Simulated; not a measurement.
Values are calculated unless marked as measured or tabulated.
All-electron atom: the seaborgium ion Sg+ in [Rn] 5f14 6d2 7s2 7p1 (not the ground configuration). Code: a radial shooting solver on a logarithmic mesh with Libxc functionals. Model: Dirac Kohn-Sham, BLYP, spin-unpolarised, spherical densities, finite nucleus; open shells are shared between the two j in proportion to 2j + 1; Fermi nuclear charge, rms radius 5.97 fm (estimated from 0.836 A^(1/3) + 0.57 fm).

Normalised radial functions P(r) = r R(r) (large component), r in bohr:

r,5f5/2,7s1/2,7p3/2
0.0006567,0.0000,0.0339,0.0003
0.0007707,0.0000,0.0370,0.0005
0.0009044,0.0000,0.0402,0.0006
0.001061,0.0000,0.0435,0.0008
0.001255,0.0000,0.0471,0.0011
0.001473,0.0000,0.0505,0.0014
0.001729,0.0000,0.0537,0.0019
0.002029,0.0000,0.0567,0.0025
0.0024,0.0000,0.0594,0.0034
0.002816,0.0000,0.0613,0.0044
0.003305,0.0000,0.0623,0.0058
0.00391,0.0000,0.0621,0.0076
0.004588,0.0000,0.0602,0.0098
0.005384,0.0001,0.0563,0.0126
0.006319,0.0001,0.0501,0.0161
0.007474,0.0002,0.0406,0.0206
0.008771,0.0003,0.0284,0.0256
0.01029,0.0005,0.0132,0.0315
0.01208,0.0009,-0.0049,0.0381
0.01429,0.0016,-0.0262,0.0454
0.01677,0.0027,-0.0472,0.0523
0.01968,0.0045,-0.0667,0.0583
0.02309,0.0076,-0.0820,0.0623
0.02732,0.0129,-0.0896,0.0626
0.03206,0.0212,-0.0852,0.0577
0.03762,0.0343,-0.0666,0.0461
0.0445,0.0556,-0.0312,0.0259
0.05222,0.0860,0.0146,-0.0004
0.06128,0.1297,0.0644,-0.0309
0.07191,0.1896,0.1061,-0.0601
0.08507,0.2718,0.1250,-0.0813
0.09983,0.3668,0.1065,-0.0836
0.1172,0.4708,0.0490,-0.0624
0.1375,0.5695,-0.0360,-0.0181
0.1626,0.6429,-0.1243,0.0426
0.1908,0.6550,-0.1691,0.0944
0.224,0.5828,-0.1454,0.1173
0.2649,0.3975,-0.0429,0.0922
0.3109,0.1197,0.0943,0.0223
0.3648,-0.2276,0.2074,-0.0696
0.4282,-0.5916,0.2339,-0.1452
0.5065,-0.9210,0.1378,-0.1656
0.5944,-1.1251,-0.0429,-0.1105
0.6975,-1.1935,-0.2348,0.0032
0.8185,-1.1342,-0.3525,0.1360
0.9682,-0.9730,-0.3354,0.2434
1.136,-0.7720,-0.1802,0.2762
1.333,-0.5659,0.0672,0.2250
1.565,-0.3832,0.3379,0.0981
1.851,-0.2328,0.5716,-0.0872
2.172,-0.1322,0.6967,-0.2752
2.549,-0.0680,0.7107,-0.4368
3.015,-0.0299,0.6230,-0.5460
3.539,-0.0119,0.4806,-0.5763
4.153,-0.0041,0.3251,-0.5365
4.873,-0.0012,0.1913,-0.4438
5.765,-0.0002,0.0928,-0.3190
6.765,0.0000,0.0389,-0.2032
7.939,0.0000,0.0133,-0.1118
9.316,0.0000,0.0036,-0.0523
11.02,0.0000,0.0007,-0.0193
12.93,0.0000,0.0001,-0.0060

5f5/2: eigenvalue -43.714 eV, 1 radial node at r = 0.329 bohr, <r> = 0.851 bohr, 90 % of the charge inside 1.31 bohr. 7s1/2: eigenvalue -15.844 eV, 6 radial nodes at r = 0.0116, 0.0498, 0.129, 0.279, 0.574, 1.28 bohr, <r> = 2.72 bohr, 90 % of the charge inside 3.91 bohr. 7p3/2: eigenvalue -7.369 eV, 5 radial nodes at r = 0.0521, 0.145, 0.324, 0.695, 1.72 bohr, <r> = 4.01 bohr, 90 % of the charge inside 5.84 bohr.

The run behind this took 0.21 s of wall time on one thread (processor not recorded).
